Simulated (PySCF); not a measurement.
Input for PySCF:
```python
from pyscf import gto, scf, mcscf, mp
import numpy

mol = gto.Mole()
mol.atom = '''
    Ge    0.24000316   -0.64438944    0.66206643
    Br    0.71467650    1.10464555   -0.71119700
    O    -1.28672712   -1.31931992    0.17908214
    C    -2.53190976   -0.67332330   -0.00470692
    H     1.15662723   -1.79935645    0.40846963
    H     0.22906086   -0.09049872    2.07286525
    H    -2.43543732    0.20991897   -0.64236325
    H    -2.96621520   -0.37536333    0.95191773
    H    -3.19253886   -1.39233327   -0.48953549
'''
mol.basis = 'sto-3g'
mol.verbose = 3
mol.build()

mf = scf.RHF(mol)
mf.kernel()
mc = mcscf.CASSCF(mf, 4, 2)
mc.fix_spin_(ss=0.0)
noons, natorbs = mcscf.addons.make_natural_orbitals(mp.MP2(mf).run())
mc.kernel(natorbs)
occ = numpy.linalg.eigvalsh(mc.fcisolver.make_rdm1(mc.ci, mc.ncas, mc.nelecas))[::-1]
ss = mc.fcisolver.spin_square(mc.ci, mc.ncas, mc.nelecas)[0]
print('natural occupations', occ.round(4), ' <S^2>', round(ss, 4))
```

### Question
What does this run give for the SCF-reference dipole moment, number of basis functions, SCF-reference Mulliken (on the basis functions themselves) charges in atom order, total energy?

### Answer

The SCF-reference dipole moment is 1.85 D, the number of basis functions is 51 and the SCF-reference Mulliken (on the basis functions themselves) charges in atom order comes out as Ge1 0.78, Br2 -0.25, O3 -0.43, C4 -0.06, H5 -0.11, H6 -0.12, H7 0.06, H8 0.05, H9 0.07. The total energy is -4710.6689 Eh.
